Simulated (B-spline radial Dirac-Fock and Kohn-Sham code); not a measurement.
## Rn⁶⁺: photoemission with 749 eV photons

System: the Rn⁶⁺ ion, configuration 1s2 2s2 2p6 3s2 3p6 3d10 4s2 4p6 4d10 4f14 5s2 5p6 5d10 6s2.

Level of theory: the independent-particle Dirac-Slater model, thresholds from Dirac-Fock; an atomic code on a B-spline grid. The asymmetry parameter β is from the dipole term alone. Kinetic energies are from the vacuum level.

The last column is dσ/dΩ = σ/(4π) · [1 + β P₂(cos θ)] at θ = 0° from the polarisation vector of linearly polarised light.

| subshell | electrons | binding (eV) | kinetic (eV) | σ (kb) | β | dσ/dΩ (kb/sr) |
| --- | --- | --- | --- | --- | --- | --- |
| N4 (4d3/2) | 4 | 645.6 | 103.4 | 227 | -0.44 | 10.1 |
| N5 (4d5/2) | 6 | 616.3 | 132.7 | 381 | -0.12 | 26.6 |
| N6 (4f5/2) | 6 | 310.5 | 438.5 | 1020 | 0.63 | 133 |
| N7 (4f7/2) | 8 | 303.7 | 445.3 | 1330 | 0.67 | 176 |
| O1 (5s) | 2 | 295.2 | 453.8 | 23.1 | 1.66 | 4.87 |
| O2 (5p1/2) | 2 | 240.9 | 508.1 | 17.3 | 0.91 | 2.63 |
| O3 (5p3/2) | 4 | 208.2 | 540.8 | 63.2 | 0.99 | 10.0 |
| O4 (5d3/2) | 4 | 127.1 | 621.9 | 55.2 | 0.63 | 7.16 |
| O5 (5d5/2) | 6 | 122.6 | 626.4 | 85.3 | 0.93 | 13.1 |
| P1 (6s) | 2 | 88.23 | 660.8 | 5.50 | 1.71 | 1.19 |

Branching ratios of the spin-orbit partners (statistical value in brackets): 4d 1.68 (1.50), 4f 1.30 (1.33), 5p 3.64 (2.00), 5d 1.55 (1.50).

Run: 5.2 s of CPU time on 1 thread of Intel(R) Xeon(R) 6975P-C (shared host), peak memory 0.42 GiB.

Values without a named source are computed, but for edge energies of neutral atoms, which are taken from tables.
